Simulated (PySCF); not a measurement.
Several orderings of computed values.

Each SMILES stands for a single optimised conformer of the isolated species, non-relativistic unless stated. Electronic properties by PySCF.

Dipoles, sizes and rotational constants follow the conformer. The torsions of the flexible species, by atom-mapped SMILES:
- `[CH3:1][SiH2:2][CH2:3][CH2:4][CH2:5][CH2:6][C:7]#[N:8]`: C1–Si2–C3–C4 180°, Si2–C3–C4–C5 -179°, C3–C4–C5–C6 -179°, C4–C5–C6–C7 -64°
- `[CH:1]#[C:2][P:3]([C:4]([CH3:5])([CH3:6])[CH3:7])[C:8]([F:9])([F:10])[F:11]`: C2–P3–C4–C5 -56°, C2–P3–C8–F9 -84°
- `[CH:1]#[C:2][C:3](=[CH2:4])[O:5]/[CH:6]=[C:7](/[F:8])[C:9]([F:10])([F:11])[F:12]`: C2–C3–O5–C6 2°, C3–O5–C6–C7 177°, C6–C7–C9–F10 -147°
- `[CH:1]#[C:2][C@H:3]([CH3:4])[SiH2:5][NH:6][CH2:7][CH3:8]`: C2–C3–Si5–N6 -55°, C3–Si5–N6–C7 -179°, Si5–N6–C7–C8 -83°
- `[CH3:1][CH:2]([CH3:3])/[CH:4]=[P:5]\[C:6]([F:7])([F:8])[F:9]`: C1–C2–C4–P5 -103°, C4–P5–C6–F7 177°
- `[CH3:1][CH2:2][CH2:3][PH:4][C:5]([F:6])=[C:7]([F:8])[F:9]`: C1–C2–C3–P4 179°, C2–C3–P4–C5 53°, C3–P4–C5–F6 -110°
- `[CH2:1]=[CH:2][N:3]([NH:4][CH2:5][CH3:6])[CH:7]1[CH2:8][CH2:9]1`: C1–C2–N3–N4 -164°, C2–N3–N4–C5 67°, N3–N4–C5–C6 -179°, C2–N3–C7–C8 158°
- `[CH3:1][NH:2][N:3]([CH:4]1[CH2:5][CH2:6]1)[CH:7]1[CH2:8][CH2:9]1`: C1–N2–N3–C4 -79°, N2–N3–C4–C5 163°, N2–N3–C7–C8 -64°

The conformers of `CC[C@@H]1C=NN(CC)C1`, `CCNN=C1CCCC1` and `C=C[C@@H]1CCN(CC)N1` aren't listed.

**Question.** Rank by HOMO energy, highest first (PBE0/pcSseg-1 at GFN2-xTB geometries).
A. `CCNN=C1CCCC1`
B. `C[SiH2]CCCCC#N`
C. `CC(C)/C=P\C(F)(F)F`
D. `C#CC(=C)O/C=C(/F)C(F)(F)F`
E. `C#CP(C(C)(C)C)C(F)(F)F`
F. `CC[C@@H]1C=NN(CC)C1`
G. `C#C[C@H](C)[SiH2]NCC`
H. `C#CC#CC#CC#CC#N`

**Answer.** F (-5.69 eV), A (-5.80 eV), G (-6.67 eV), D (-6.96 eV), E (-7.39 eV), H (-7.59 eV), C (-7.80 eV), B (-8.39 eV).

**Question.** Give the two extremes of that set in hartree.

**Answer.** `C[SiH2]CCCCC#N`: -0.308 Eh; `CC[C@@H]1C=NN(CC)C1`: -0.209 Eh.

**Question.** Rank by smallest rotational constant, highest first (GFN2-xTB).
A. `C#CC#CC#CC#CC#N`
B. `CCCPC(F)=C(F)F`
C. `C#CC(=C)O/C=C(/F)C(F)(F)F`
D. `C[SiH2]CCCCC#N`
E. `CC(C)/C=P\C(F)(F)F`

**Answer.** E (0.812 GHz), B (0.755 GHz), D (0.512 GHz), C (0.427 GHz), A (0.294 GHz).

**Question.** Rank by HOMO–LUMO gap, highest first (PBE0/pcSseg-1 at GFN2-xTB geometries).
A. `C#CC#CC#CC#CC#N`
B. `CCCPC(F)=C(F)F`
C. `C=C[C@@H]1CCN(CC)N1`
D. `C=CN(NCC)C1CC1`

**Answer.** B (6.79 eV), D (6.66 eV), C (6.55 eV), A (4.26 eV).

**Question.** By how much do the two ends of that ranking differ?

**Answer.** By 2.53 eV, between `CCCPC(F)=C(F)F` and `C#CC#CC#CC#CC#N`.

**Question.** Rank by dipole moment, lowest first (PBE0/pcSseg-1 at GFN2-xTB geometries).
A. `C#C[C@H](C)[SiH2]NCC`
B. `CNN(C1CC1)C1CC1`
C. `C#CC(=C)O/C=C(/F)C(F)(F)F`
D. `C#CC#CC#CC#CC#N`
E. `CCCPC(F)=C(F)F`
F. `CC(C)/C=P\C(F)(F)F`

**Answer.** A (0.61 D), B (1.32 D), E (2.13 D), F (2.77 D), C (4.22 D), D (5.96 D).

**Question.** Give the two extremes of that set in atomic units.

**Answer.** `C#C[C@H](C)[SiH2]NCC`: 0.24 au; `C#CC#CC#CC#CC#N`: 2.35 au.

Cost: 12 timed runs behind this (PBE0/pcSseg-1 NMR shielding; inputs of 11 to 23 atoms) took 24 s to 3.1 min of wall time each (median 60 s), on one thread of various Arm Neoverse processors (where recorded). Some hosts were shared, so the times are rough.
